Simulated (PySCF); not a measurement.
Input for PySCF (acetone with one C–H bond stretched to 1.8 times its relaxed length, the other atoms held fixed):
```python
from pyscf import gto, scf, mcscf
import numpy

mol = gto.M(
    atom='''
O    -0.00202356    0.00502782    1.40163302
C    -0.00028613    0.00071094    0.19819253
C    -0.00598572    1.26596943   -0.62421820
C     0.00777494   -1.27041500   -0.61510003
H     0.00018810    2.13672408    0.02569315
H    -0.00028442   -2.13648476    0.04102096
H    -0.89240581    1.29081337   -1.25420279
H     0.86770223    1.28962202   -1.27163889
H     1.60659821   -1.32325170   -1.74411057
H    -0.86404026   -1.29872071   -1.26485435
''',
    basis='6-31g*',
    verbose=4,
)

mf = scf.RHF(mol)
mf.kernel()
mc = mcscf.CASSCF(mf, 3, 2)
mc.fix_spin_(ss=0.0)
mc.kernel()
occ = numpy.linalg.eigvalsh(mc.fcisolver.make_rdm1(mc.ci, mc.ncas, mc.nelecas))[::-1]
ss = mc.fcisolver.spin_square(mc.ci, mc.ncas, mc.nelecas)[0]
print('natural occupations', occ.round(4), ' <S^2>', round(ss, 4))
```

Problem. Give the SCF-reference HOMO-LUMO gap at the level CASSCF(2,3)/6-31G* run with PySCF.

Solution. 12.05 eV

Problem. Estimate the SCF-reference dipole moment that CASSCF(2,3)/6-31G* returns for this input.

Solution. 2.66 D

Problem. What SCF-reference HOMO energy does CASSCF(2,3)/6-31G* give?

Solution. -10.67 eV

Problem. Estimate the number of basis functions that CASSCF(2,3)/6-31G* returns for this input.

Solution. 68

Problem. What total energy does CASSCF(2,3)/6-31G* give?

Solution. -191.8699 Eh

Problem. What is the computed nuclear repulsion energy (CASSCF(2,3)/6-31G*)?

Solution. 117.7089 Eh
